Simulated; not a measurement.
Geometry optimisation, RKS PBE0-D4/6-31G*.

input.yaml

```yaml
crystal:
  periodic: [false, false, false]
  atoms:
    - { symbol: Al, position_ang: [0.000504, 0.066313, 0.133811] }
    - { symbol: C, position_ang: [0.066743, 0.074801, 2.106018] }
    - { symbol: H, position_ang: [-0.849604, -0.357384, 2.533538] }
    - { symbol: H, position_ang: [0.893169, -0.566051, 2.44801] }
    - { symbol: C, position_ang: [0.276208, 1.483735, 2.684835] }
    - { symbol: H, position_ang: [0.350194, 1.47978, 3.780467] }
    - { symbol: H, position_ang: [1.198832, 1.945045, 2.307612] }
    - { symbol: H, position_ang: [-0.549087, 2.159511, 2.426317] }
    - { symbol: C, position_ang: [1.694278, 0.077114, -0.874556] }
    - { symbol: H, position_ang: [1.997635, -0.946057, -1.139569] }
    - { symbol: H, position_ang: [1.616132, 0.630795, -1.818395] }
    - { symbol: H, position_ang: [2.523535, 0.509262, -0.300971] }
    - { symbol: C, position_ang: [-1.73043, 0.128583, -0.801392] }
    - { symbol: H, position_ang: [-2.379693, -0.705424, -0.504183] }
    - { symbol: H, position_ang: [-2.283232, 1.045415, -0.555668] }
    - { symbol: H, position_ang: [-1.627594, 0.093936, -1.89183] }
    - { symbol: H, position_ang: [-0.208085, -2.609253, 0.778686] }
    - { symbol: H, position_ang: [-0.146604, -2.063923, 1.231472] }
basis:
  gaussian: { orbitals: "6-31G*" }
hamiltonian:
  xc: pbe0
  dispersion: d4
relax:
  f_tol: 0.03
  max_steps: 50
output:
  orbitals: {}
```

Run as:

```bash
$ dft run input.yaml --threads 2 --pin off --max-ram 3072MiB --backend cpu --events-out ev --progress --plain --runs-dir out
```

Question: Where does it end, and by what steps?

Answer: The forces met the threshold. The force dipped under the threshold on the way, but the program's further checks kept it going. After 36 steps the energy has fallen by 0.111 eV; H18 moved furthest, 1.03 Å.

```json
{"step": "0", "energy less start (eV)": "0.0000", "largest force component (eV/Å)": "1.186", "accepted": "yes"}
{"step": "2", "energy less start (eV)": "-0.0826", "largest force component (eV/Å)": "0.586", "accepted": "yes"}
{"step": "4", "energy less start (eV)": "-0.0878", "largest force component (eV/Å)": "0.499", "accepted": "yes"}
{"step": "6", "energy less start (eV)": "-0.0977", "largest force component (eV/Å)": "0.036", "accepted": "yes"}
{"step": "8", "energy less start (eV)": "-0.0995", "largest force component (eV/Å)": "0.053", "accepted": "yes"}
{"step": "10", "energy less start (eV)": "-0.1003", "largest force component (eV/Å)": "0.090", "accepted": "yes"}
{"step": "12", "energy less start (eV)": "-0.1013", "largest force component (eV/Å)": "0.070", "accepted": "yes"}
{"step": "14", "energy less start (eV)": "-0.1023", "largest force component (eV/Å)": "0.089", "accepted": "yes"}
{"step": "16", "energy less start (eV)": "-0.1033", "largest force component (eV/Å)": "0.076", "accepted": "yes"}
{"step": "18", "energy less start (eV)": "-0.1040", "largest force component (eV/Å)": "0.112", "accepted": "yes"}
{"step": "20", "energy less start (eV)": "-0.1049", "largest force component (eV/Å)": "0.039", "accepted": "yes"}
{"step": "22", "energy less start (eV)": "-0.1056", "largest force component (eV/Å)": "0.043", "accepted": "yes"}
{"step": "24", "energy less start (eV)": "-0.0984", "largest force component (eV/Å)": "0.406", "accepted": "no"}
{"step": "26", "energy less start (eV)": "-0.1067", "largest force component (eV/Å)": "0.073", "accepted": "yes"}
{"step": "28", "energy less start (eV)": "-0.1077", "largest force component (eV/Å)": "0.048", "accepted": "yes"}
{"step": "30", "energy less start (eV)": "-0.1083", "largest force component (eV/Å)": "0.074", "accepted": "yes"}
{"step": "32", "energy less start (eV)": "-0.1072", "largest force component (eV/Å)": "0.192", "accepted": "no"}
{"step": "34", "energy less start (eV)": "-0.1094", "largest force component (eV/Å)": "0.196", "accepted": "no"}
{"step": "36", "energy less start (eV)": "-0.1110", "largest force component (eV/Å)": "0.024", "accepted": "yes"}
```

```xyz
18
Properties=species:S:1:pos:R:3
Al -0.130 0.052 0.256
C -0.162 0.312 2.217
H -1.193 0.288 2.598
H 0.345 -0.543 2.693
C 0.529 1.609 2.666
H 0.560 1.708 3.760
H 1.566 1.661 2.309
H 0.014 2.500 2.283
C 1.594 0.201 -0.685
H 1.659 -0.474 -1.548
H 1.734 1.218 -1.079
H 2.453 -0.003 -0.034
C -1.799 -0.191 -0.764
H -2.554 -0.761 -0.208
H -2.253 0.785 -0.986
H -1.643 -0.689 -1.729
H -0.284 -2.625 0.253
H 0.404 -2.601 0.542
```

Whether the end is a true minimum wasn't checked by a vibrational analysis.

The run took 100 s on 2 threads of Arm Neoverse V2, on a shared host, peak memory 0.25 GiB.
